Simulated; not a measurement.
Reactions of C$_{3}$H$_{9}$FOSn, SMILES `CC[O][SnH]([CH3])[F]`.

Calculated with an electronic-structure code (gas phase, PBE0-D4/def2-TZVP geometries, no zero-point term in ΔE). CCSD(T)/CBS is the MP2 limit (def2-TZVPP, def2-QZVPP) plus CCSD(T) − MP2 in def2-TZVPP, frozen cores. This one scheme is used for every species, atoms too. No spin–orbit coupling; open shells (•) take unrestricted orbitals. Spin–orbit coupling would lower the free atoms: a little for C, F, O; strongly for Sn. Elements past krypton have def2 core potentials. For Sn outer-core shells are correlated without core-valence functions, so the limit isn't a true one: a few kJ/mol of doubt a bond, and 10 to 20 or more in all where bonds break to atoms. Each species was taken in one conformer, which may not be the lowest.

Task: Order these by ΔE at CCSD(T)/CBS, lowest first. (Estimate.)
A. `CC[O][SnH]([CH3])[F]` → 3 C• + F• + 9 H• + O• + Sn•
B. `CC[O][SnH]([CH3])[F]` + H₂O → `[CH3][SnH]([OH])[F]` + `CCO`
C. `CC[O][SnH]([CH3])[F]` + NH₃ → `[CH3][SnH]([NH2])[F]` + `CCO`
D. `CC[O][SnH]([CH3])[F]` → `[CH3][SnH]([OH])[F]` + `C=C`
E. `CC[O][SnH]([CH3])[F]` + H₂S → `[CH3][SnH]([F])[SH]` + `CCO`
F. `CC[O][SnH]([CH3])[F]` → `[CH3][SnH2][F]` + `CC=O`
G. `CC[O][SnH]([CH3])[F]` + H₂ → `[CH3][SnH2][F]` + `CCO`
H. `CC[O][SnH]([CH3])[F]` + H₂ → `CC[O][SnH2][CH3]` + H–F

Result: E (-8.4 kcal/mol), B (+1.1 kcal/mol), G (+4.8 kcal/mol), C (+7.5 kcal/mol), H (+12.9 kcal/mol), D (+15.0 kcal/mol), F (+29.2 kcal/mol), A (+1313.9 kcal/mol).

Largest T1 diagnostic: 0.014, for `CC=O`.

Wall-clock times of runs on species here (2 to 15 atoms): PBE0-D4/def2-TZVPP single point (14 runs), 0.05 to 16 s each on 2 to 4 threads, plus one NVIDIA H100 GPU for 2 of the runs; PBE0-D4/def2-TZVP vibrational analysis (12 runs), 0.15 s to 2.5 min each on 2 to 4 threads. They ran on AMD EPYC 7R13 or Arm Neoverse V1 (where recorded). Some hosts and some GPUs were shared with other jobs. The program was a development build.
